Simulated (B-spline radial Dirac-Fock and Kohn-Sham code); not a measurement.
## Ionisation of each subshell: Fr²³⁺

System: francium as Fr²³⁺ in the configuration [Kr] 4d10 4f14 5s2 5p2; nuclear rms radius 5.6951 fm (A = 223).

The run's input, task.json:

```json
{"items": [{
  "Z": 87,
  "q": 23,
  "cfg": [[1, 0, 2], [2, 0, 2], [2, 1, 6], [3, 0, 2], [3, 1, 6], [3, 2, 10], [4, 0, 2], [4, 1, 6], [4, 2, 10], [4, 3, 14], [5, 0, 2], [5, 1, 2]],
  "A": 223,
  "rrms": 5.6951,
  "do": ["binding"]
}]}
```

Launch: `python xray_run.py task.json out`

The computed values come from a B-spline atomic structure program: ΔSCF Dirac-Fock with Breit, self-energy and vacuum polarisation, finite nucleus, configuration average. Electron correlation is not included. Energies are counted from the vacuum level.

All terms are in eV, carry their sign (relaxation lowers the binding energy) and add up to the binding energy; ⟨r⟩ is the mean radius of the orbital in the initial state.

```tsv
subshell	−ε (Koopmans)	relaxation	Breit	QED	binding energy	⟨r⟩ (bohr)
K (1s)	102418.8	-86.74	-395.31	-210.14	101726.6	0.015
L1 (2s)	19362.2	-47.51	-47.76	-33.57	19233.4	0.061
L2 (2p1/2)	18628.8	-52.80	-78.89	-1.79	18495.3	0.050
L3 (2p3/2)	15714.3	-47.86	-43.98	-4.11	15618.3	0.060
M1 (3s)	5271.9	-22.52	-9.42	-7.91	5232.0	0.159
M2 (3p1/2)	4940.8	-23.89	-15.84	-0.65	4900.4	0.150
M3 (3p3/2)	4270.6	-21.27	-8.29	-1.08	4240.0	0.168
M4 (3d3/2)	3742.2	-24.52	-7.12	0.56	3711.2	0.145
M5 (3d5/2)	3603.6	-23.62	-4.73	0.21	3575.4	0.150
N1 (4s)	1726.1	-5.78	-2.30	-2.07	1716.0	0.348
N2 (4p1/2)	1577.7	-5.93	-3.82	-0.13	1567.8	0.348
N3 (4p3/2)	1404.1	-4.76	-1.83	-0.25	1397.3	0.381
N4 (4d3/2)	1165.3	-4.97	-1.34	0.16	1159.1	0.379
N5 (4d5/2)	1132.4	-4.62	-0.78	0.07	1127.1	0.389
N6 (4f5/2)	820.2	-5.17	-0.20	0.13	814.9	0.380
N7 (4f7/2)	812.1	-4.97	0.05	0.10	807.2	0.385
O1 (5s)	732.8	-0.57	-0.67	-0.58	730.9	0.699
O2,3 (5p)	645.1	-0.44	-0.69	-0.05	643.9	0.772
```

For the deepest level, K (1s), the Breit terms make up -0.389 % of the binding energy, QED -0.207 % and orbital relaxation -0.085 %.

Going to the tabulated ground configuration of the next ion removes an electron from O2,3 (5p), computed at 643.9 eV. NIST lists 690 ± 30 eV as the ionisation energy of this species (theoretical), +46.09 eV from the computed value. Where a p, d or f shell is open in either ion the computed value averages over both j values and all terms, while the table refers to the lowest levels; that difference holds spin-orbit splitting (largest in heavy or highly charged ions), term energies where several electrons share open shells, and correlation, and it can reach 10 % or more.
